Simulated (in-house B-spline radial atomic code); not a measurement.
Successive ionisation energies of plutonium; each step leads to the configuration of the next row (after the last: [Ar] 3d4). Dirac energy differences include first-order Breit, QED and recoil terms. NIST's values go from ground level to ground level; the uncertainty of those that are theory runs from under 0.1 % in few-electron ions to several per cent in heavy many-electron ones. Computed with a B-spline radial code for spherical atoms: Dirac-Hartree-Fock, average of the configuration, finite nuclei.

| ion | configuration | ionisation energy (eV) | tabulated value (eV) | computed minus tabulated (eV) | highest orbital | largest mean radius (bohr) |
| --- | --- | --- | --- | --- | --- | --- |
| Pu60+ | [Ar] 3d10 4s2 4p4 | 4107.9 | 3993 | 115 | 4p3/2 | 0.29962 |
| Pu61+ | [Ar] 3d10 4s2 4p3 | 4187.2 | 4068 | 119 | 4p3/2 | 0.29838 |
| Pu62+ | [Ar] 3d10 4s2 4p2 | 4267.1 | 4496 | -229 | 4p3/2 | 0.29715 |
| Pu63+ | [Ar] 3d10 4s2 4p1 | 4347.4 | 4585 | -238 | 4p3/2 | 0.29593 |
| Pu64+ | [Ar] 3d10 4s2 | 4806.6 | 4807 | 0 | 4s1/2 | 0.2765 |
| Pu65+ | [Ar] 3d10 4s1 | 4894.3 | 4890 | 4 | 4s1/2 | 0.27541 |
| Pu66+ | [Ar] 3d10 | 7908.5 | 7830 | 79 | 3d5/2 | 0.14772 |
| Pu67+ | [Ar] 3d9 | 8086.0 | 7990 | 96 | 3d5/2 | 0.14705 |
| Pu68+ | [Ar] 3d8 | 8265.1 | 8170 | 95 | 3d5/2 | 0.14639 |
| Pu69+ | [Ar] 3d7 | 8445.7 | 8360 | 86 | 3d5/2 | 0.14574 |
| Pu70+ | [Ar] 3d6 | 8628.0 | 8540 | 88 | 3d5/2 | 0.14508 |
| Pu71+ | [Ar] 3d5 | 8811.9 | 8710 | 102 | 3d5/2 | 0.14443 |

Problem. Where is the largest jump?

Solution. From Pu65+ to Pu66+, by a factor of 1.62 (4894.3 to 7908.5 eV); the highest orbital goes from 4s1/2 to 3d5/2.

Where a p, d or f electron is removed, the computed value is a mean over both j, so part of the spin-orbit splitting enters the gap to the tabulated one, beside averaging over terms, missing correlation and the tabulated value's own uncertainty.

Timing: 13 timed runs behind this took 0.31 to 0.87 s of wall time each (median 0.58 s), on one thread (processor not recorded).
